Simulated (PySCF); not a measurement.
Si(NMe2)(SH) (C2H7NSSi), SMILES CN(C)[Si]S (connectivity only; charge and spin as stated), neutral, multiplicity 1. Atoms are numbered in the order given.

```xyz
12

Si     1.0764     0.2925     0.0000
N     -0.0658    -1.0193     0.0000
C     -1.5204    -0.9986     0.0000
C      0.4805    -2.3731     0.0000
H     -1.9182    -1.5142    -0.8931
H     -1.9182    -1.5142     0.8931
H     -1.8982     0.0325     0.0000
H      0.1525    -2.9341     0.8941
H      0.1525    -2.9341    -0.8941
H      1.5810    -2.3325     0.0000
S     -0.3244     1.9735     0.0000
H      0.6692     2.8903     0.0000
```

Geometry optimised at TPSSh-D3(BJ)/def2-SVP. The structure was generated by enumeration; whether it is a known compound was not checked. Other conformers were not sampled.

Computed with PBE/def2-TZVP run with PySCF.

Atomic charges (e):

```tsv
atom	Löwdin	Mulliken	IAO	meta-Löwdin
Si1	-0.11	0.09	0.33	0.26
N2	-0.04	-0.09	-0.38	-0.30
C3	-0.34	-0.29	-0.32	-0.25
C4	-0.34	-0.28	-0.32	-0.24
H5	0.12	0.12	0.14	0.11
H6	0.12	0.12	0.14	0.11
H7	0.11	0.14	0.15	0.13
H8	0.11	0.12	0.14	0.11
H9	0.11	0.12	0.14	0.11
H10	0.12	0.13	0.15	0.13
S11	0.08	-0.33	-0.29	-0.29
H12	0.05	0.16	0.11	0.12
```

Computed Mayer and Wiberg (Löwdin basis) orders of the bonds:
```
bond     Mayer  Wiberg
-------  -----  ------
Si1–N2    1.27    1.60
N2–C3     0.97    1.32
N2–C4     0.98    1.31
C3–H5     0.95    0.91
C3–H6     0.95    0.91
C3–H7     0.95    0.90
C4–H8     0.95    0.91
C4–H9     0.95    0.91
C4–H10    0.95    0.90
Si1–S11   1.16    1.73
S11–H12   0.94    1.02
```
